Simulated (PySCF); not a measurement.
# Gas-phase XPS of `CC(=S)[SiH2]P[SiH3]`, computed

Species: C2H9PSSi2.
Atom-mapped SMILES: `[CH3:1][C:2](=[S:3])[SiH2:4][PH:5][SiH3:6]`

Level of theory: PySCF, delta-SCF UKS SCAN, pcX-2 on the ionised atom, pcseg-1 elsewhere, spin-free X2C. Vertical ΔSCF values, vacuum level as zero.

What binding energy does each computed site have?

| atom(s) | environment | level | binding energy (eV) | 2p1/2 (eV) | above the level's lowest (eV) | count |
| --- | --- | --- | --- | --- | --- | --- |
| Si6 | SiH3 silicon | Si 2p3/2 | 106.51 | 107.13 | 0.00 | 1 |
| Si4 | SiH2 silicon | Si 2p3/2 | 106.72 | 107.35 | +0.21 | 1 |
| P5 | three-coordinate phosphorus | P 2p3/2 | 135.76 | 136.65 | 0.00 | 1 |
| C1 | methyl carbon | C 1s | 291.23 | – | 0.00 | 1 |
| Si6 | SiH3 silicon | Si 1s | 1846.29 | – | 0.00 | 1 |
| Si4 | SiH2 silicon | Si 1s | 1846.47 | – | +0.18 | 1 |
| P5 | three-coordinate phosphorus | P 1s | 2149.27 | – | 0.00 | 1 |
| S3 | thiocarbonyl sulfur | S 1s | 2476.49 | – | 0.00 | 1 |

The 2 Si 1s values lie within 0.18 eV of each other; Gaussian lines of 0.5 eV full width would blend them into one maximum.

The 2 Si 2p3/2 values lie within 0.21 eV of each other.

Give the binding energy of C 1s of C1 in hartree and in kJ/mol.

291.23 eV = 10.7025 Eh = 28099 kJ/mol.

Which photon energy gives electrons from C 1s of C1 a kinetic energy of 20 eV, and what is their de Broglie wavelength?

hν = 291.23 + 20 = 311.23 eV, recoil neglected; λ = 12.264 Å/√(E/eV) = 2.74 Å.

The list is incomplete; no value stands for C 1s of C2 (hole states with ⟨S²⟩ of 1 or more are left out). The 2p values aren't plain energy differences: one relaxed spin-free 2p hole is combined with a matrix within the shell (ground-state 2p orbital-energy differences and spin–orbit coupling). 2p3/2, the mean of its two sublevels, lies a third of the splitting below the shell's mean and 2p1/2 two thirds above it; the statistical areas are 2:1. 2p1/2 minus 2p3/2 (ligand field included): Si 0.62 eV, P 0.89 eV. One conformer (not necessarily the lowest) at the PBE0-D3(BJ)/def2-SVP geometry, without solvent, vibrations or thermal averaging.

The values belong to the conformer `[CH3:1][C:2](=[S:3])[SiH2:4][PH:5][SiH3:6]`: C1–C2–Si4–P5 160°, C2–Si4–P5–Si6 73°.

Time and hardware: the PySCF run behind this (15 atoms in its input) took 98 s of wall time on one thread of Arm Neoverse V1, with a peak memory of 0.78 GiB. The host was shared, so the time is rough.
